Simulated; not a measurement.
Results of a calculation; reference values are marked as such.
The mean radii <r> (bohr) of the occupied orbitals of an atom or ion are listed with their occupations. Code: a radial shooting solver on a logarithmic mesh with Libxc functionals. Model: Dirac Kohn-Sham, BLYP, spin-unpolarised, spherical densities, finite nucleus; Fermi nuclear charge, rms radius of each element as measured or else 0.836 A^(1/3) + 0.57 fm.

orbital  occ.      <r>
1s1/2       2  0.01302
2s1/2       2  0.05379
2p1/2       2  0.04333
2p3/2       4  0.05397
3s1/2       2   0.1402
3p1/2       2   0.1314
3p3/2       4   0.1505
3d3/2       4   0.1295
3d5/2       6   0.1351
4s1/2       2   0.3039
4p1/2       2   0.3015
4p3/2       4   0.3388
4d3/2       4   0.3342
4d5/2       6   0.3452
4f5/2       6   0.3313
4f7/2       8   0.3367
5s1/2       2   0.6269
5p1/2       2   0.6492
5p3/2       4   0.7288
5d3/2       4   0.8080
5d5/2       6   0.8359
6s1/2       2    1.377
6p1/2       2    1.534
6p3/2       4    1.779
5f5/2       6    1.261
7s1/2       2    3.539

Name the element and its charge. Open shells, if any, fill j = l - 1/2 first.

Answer. Z = 95, americium, charge +1: Am+ in [Rn] 5f6 7s2. The 1s radius gives Z: for a bare nucleus <r> = (2 gamma + 1)/(2Z) with gamma = sqrt(1 - (Z/c)^2), 0.01285 bohr for Z = 95, and screening makes it slightly larger (0.01302 here). The occupations add up to 94, and the charge is Z minus that.

Time and hardware: the calculation behind this took 0.19 s of wall time on one thread (processor not recorded).
